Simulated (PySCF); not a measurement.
Predicted microwave data (PBE0/pcSseg-1 in PySCF (dipole) on a GFN2-xTB geometry, gas phase) for one isomer of C8H15P:

| Property | Result |
| --- | --- |
| Rotational constants | A = 1459, B = 956.4, C = 693.9 MHz |
| Dipole components | \|μa\| = 0.04 D, \|μb\| = 0.44 D, \|μc\| = 0.84 D |
| Inertial defect | -146.41 u·Å² |
| κ | -0.31 |

Question: Which candidate fits, each taken in the one conformer that was computed?
A. `[CH:1]#[C:2][CH2:3][P:4](=[CH2:5])([CH2:6][CH3:7])[CH2:8][CH3:9]` with C2–C3–P4–C5 -148°, C3–P4–C6–C7 -69°, C3–P4–C8–C9 -59°
B. `[CH2:1]=[CH:2][CH2:3][P@@:4](=[CH2:5])([CH:6]=[CH2:7])[CH2:8][CH3:9]` with C1–C2–C3–P4 102°, C2–C3–P4–C5 -73°, C3–P4–C6–C7 138°, C3–P4–C8–C9 61°
C. `[CH3:1][CH2:2][CH2:3][PH:4][C:5]1=[CH:6][CH2:7][CH2:8][CH2:9]1` with C1–C2–C3–P4 -178°, C2–C3–P4–C5 -167°, C3–P4–C5–C6 115°, C5–C6–C7–C8 13°, C6–C7–C8–C9 -21°, C7–C8–C9–C5 21°, P4–C5–C9–C8 172°
D. `[CH3:1][C:2]([CH3:3])([CH3:4])[C:5]1=[CH:6][PH:7][CH2:8][CH2:9]1` with C5–C6–P7–C8 -13°, C6–P7–C8–C9 23°, P7–C8–C9–C5 -28°, C2–C5–C9–C8 -161°
E. `[CH2:1]=[CH:2][CH2:3][P:4]([CH:5]=[CH2:6])[CH2:7][CH2:8][CH3:9]` with C1–C2–C3–P4 -108°, C2–C3–P4–C5 -51°, C3–P4–C5–C6 -78°, C3–P4–C7–C8 180°, P4–C7–C8–C9 178°
F. `[CH2:1]1[CH2:2][CH2:3][P:4]([CH:5]2[CH2:6][CH2:7]2)[CH2:8][CH2:9]1` with C3–P4–C5–C6 98°, C9–C1–C2–C3 62°, C1–C2–C3–P4 -66°, C2–C3–P4–C5 160°, P4–C5–C6–C7 108°

Answer: E. It is C=CCP(C=C)CCC, an asymmetric top, point group C1. The candidates at the same level (rigid rotor, commonest isotopes):

| SMILES | A (MHz) | B (MHz) | C (MHz) | μa (D) | μb (D) | μc (D) | Δ (u·Å²) | point group | rotor |
| --- | --- | --- | --- | --- | --- | --- | --- | --- | --- |
| CCCPC1=CCCC1 | 3098 | 590.5 | 554.8 | 0.17 | 0.96 | 0.82 | -108.13 | C1 | near-prolate asymmetric top |
| C1CCP(C2CC2)CC1 | 3116 | 853.1 | 731.7 | 0.25 | 0.00 | 1.21 | -63.90 | Cs | asymmetric top |
| CC(C)(C)C1=CPCC1 | 2579 | 870.0 | 774.8 | 1.63 | 1.10 | 0.40 | -124.55 | C1 | asymmetric top |
| C=CC[P@@](=C)(C=C)CC | 1590 | 1067 | 801.4 | 0.80 | 1.51 | 2.28 | -160.72 | C1 | asymmetric top |
| C=CCP(C=C)CCC | 1459 | 956.4 | 693.9 | 0.04 | 0.44 | 0.84 | -146.41 | C1 | asymmetric top |
| C#CCP(=C)(CC)CC | 1418 | 1233 | 962.5 | 2.38 | 1.28 | 1.46 | -241.01 | C1 | asymmetric top |

`CCCPC1=CCCC1` has A 112 % too high; `C1CCP(C2CC2)CC1` has A 114 % too high; `C=CC[P@@](=C)(C=C)CC` has C 16 % too high; `CC(C)(C)C1=CPCC1` has A 77 % too high; `C#CCP(=C)(CC)CC` has C 39 % too high. No structure here is proved a minimum.

Run times: 6 timed runs behind this (PBE0/pcSseg-1 NMR shielding; inputs of 24 atoms) took 51 s to 2.5 min of wall time each (median 63 s), on one thread of various Arm Neoverse and Intel Xeon processors (where recorded). Some hosts were shared, so the times are rough.
